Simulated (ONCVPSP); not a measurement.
antimony: ONCV pseudisation with PBE, non-relativistic reference atom.

Input for ONCVPSP 4.0.1:

```
# ATOM AND REFERENCE CONFIGURATION
# atsym  z   nc   nv     iexc    psfile
  Sb 51.00    8    3        4      upf
#
#   n    l    f
    1    0    2.00
    2    0    2.00
    2    1    6.00
    3    0    2.00
    3    1    6.00
    3    2   10.00
    4    0    2.00
    4    1    6.00
    4    2   10.00
    5    0    1.00
    5    1    4.00
#
# PSEUDOPOTENTIAL AND OPTIMIZATION
# lmax
    2
#
#   l,   rc,      ep,       ncon, nbas, qcut
    0    1.60    0.00    5    8    3.60
    1    2.55    0.00    5    8    3.70
    2    1.05    0.00    4    8    9.10
#
# LOCAL POTENTIAL
# lloc, lpopt,  rc(5),   dvloc0
    4    5    1.00    2.00
#
# VANDERBILT-KLEINMAN-BYLANDER PROJECTORs
# l, nproj, debl
    0    2    3.70
    1    2    3.80
    2    2    3.70
#
# MODEL CORE CHARGE
# icmod, fcfact, rcfact
    1    0.25    0.00
#
# LOG DERIVATIVE ANALYSIS
# epsh1, epsh2, depsh
   -3.00    5.00    0.02
#
# OUTPUT GRID
# rlmax, drl
    6.00    0.01
#
# TEST CONFIGURATIONS
# ncnf
    4
# nvcnf
#   n    l    f
    3
    4    2   10.00
    5    0    2.00
    5    1    3.00
#
    3
    4    2   10.00
    5    0    2.00
    5    1    2.00
#
    3
    4    2   10.00
    5    0    2.00
    5    1    1.00
#
    3
    4    2   10.00
    5    0    1.00
    5    1    3.00
#
```

Command:

```bash
oncvpspnr.x < Sb.dat > Sb.out
```

Resulting log (shortened: citation, most of the input echo, consistency checks and plot data are left out):

```
ONCVPSP  (Optimized Norm-Conservinng Vanderbilt PSeudopotential)
scalar-relativistic version 4.0.1

#   n    l    f        energy (Ha)
    1    0    2.00    -1.0720511E+03
    2    0    2.00    -1.5935588E+02
    2    1    6.00    -1.4931003E+02
    3    0    2.00    -3.1187304E+01
    3    1    6.00    -2.7017413E+01
    3    2   10.00    -1.9279217E+01
    4    0    2.00    -5.1112090E+00
    4    1    6.00    -3.7000638E+00
    4    2   10.00    -1.3400527E+00
    5    0    1.00    -4.6185672E-01
    5    1    4.00    -1.9883067E-01

Reference configufation results
  iterations    25
  all-electron total energy (Ha)   -6.31513096D+03

Begin loop to  construct optimized pseudo wave functions
and semi-local pseudopoentials for all angular momenta

   Wellstate for l =  0  n =  7
     eigenvalue =   3.2381
     asymptotic potential =   3.7381
     half-point radius =  3.2044

Calculating optimized projector #   1

 for l=   0

    Fraction of norm inside rc  0.175178
    Optimizing pswf for qcut=   3.60 a_B^-1,  ecut=   6.48 Ha

optimize: ERROR ps0norm > uunorm, code will stop
```

oncvpspnr.x prints “scalar-relativistic version” in its banner although the run is non-relativistic.

The run stopped because the continuity conditions at rc already need more norm inside rc than the all-electron wave has, so norm conservation cannot be met.

The run took about 0.25 s on one core of a shared server CPU.
